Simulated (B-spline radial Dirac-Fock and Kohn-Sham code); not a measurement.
## Cross section and asymmetry of the 5d3/2 subshell of No⁶⁺

System: the No⁶⁺ ion, configuration [Rn] 5f10. The computed 5d3/2 threshold is 265.3 eV; without correlation, outer thresholds are uncertain by 1 to 2 eV. With an open shell the threshold is an average over the terms of the final ion.

The run's input, task.json:

```json
{"items": [{
  "Z": 102,
  "q": 6,
  "cfg": [[1, 0, 2], [2, 0, 2], [2, 1, 6], [3, 0, 2], [3, 1, 6], [3, 2, 10], [4, 0, 2], [4, 1, 6], [4, 2, 10], [4, 3, 14], [5, 0, 2], [5, 1, 6], [5, 2, 10], [5, 3, 10], [6, 0, 2], [6, 1, 6]],
  "A": 259,
  "rrms": 5.8989,
  "do": ["binding", "quiet", "photo", "scan"],
  "hv": [28.3, 32.9, 102.0, 113.0, 143.0, 212.0, 214.0, 239.0, 460.0, 563.0, 665.0, 1060.0, 2270.0, 2460.0, 2590.0, 5350.0, 6560.0, 10600.0, 21000.0, 25800.0, 36800.0, 55400.0, 130000.0, 157000.0]
}]}
```

Command: `python xray_run.py task.json out`

Method: the independent-particle Dirac-Slater model, thresholds from Dirac-Fock. Computed with a radial finite-basis atomic code. Interchannel coupling and autoionising resonances are not included, so magnitudes near threshold are approximate.

```tsv
kinetic energy (eV)	σ (Mb)	β
1.5	0.257	0.49
1.9	0.255	0.52
2.3	0.253	0.56
2.9	0.251	0.60
3.7	0.248	0.64
4.6	0.244	0.69
5.7	0.239	0.74
7.2	0.233	0.79
9.0	0.225	0.84
11.2	0.216	0.89
14.0	0.206	0.92
17.5	0.197	0.95
21.9	0.188	0.97
27.4	0.174	0.95
34.2	0.160	0.89
42.8	0.145	0.77
53.5	0.130	0.58
66.9	0.116	0.30
83.7	0.105	-0.05
104.7	0.0970	-0.42
130.9	0.0926	-0.73
163.6	0.0915	-0.90
204.6	0.0924	-0.91
255.8	0.0938	-0.79
319.9	0.0944	-0.57
400.0	0.0929	-0.32
```

The cross section has a minimum of 0.091 Mb near 164 eV kinetic energy, a Cooper minimum, where a dipole matrix element changes sign; it needs a radial node in the bound orbital. It is largest at the lowest energy, 0.257 Mb. β ranges from -0.91 (at 204.6 eV) to 0.97.

Run: 12 s of CPU time on 1 thread of Intel(R) Xeon(R) Platinum 8375C CPU @ 2.90GHz (shared host), peak memory 0.45 GiB.
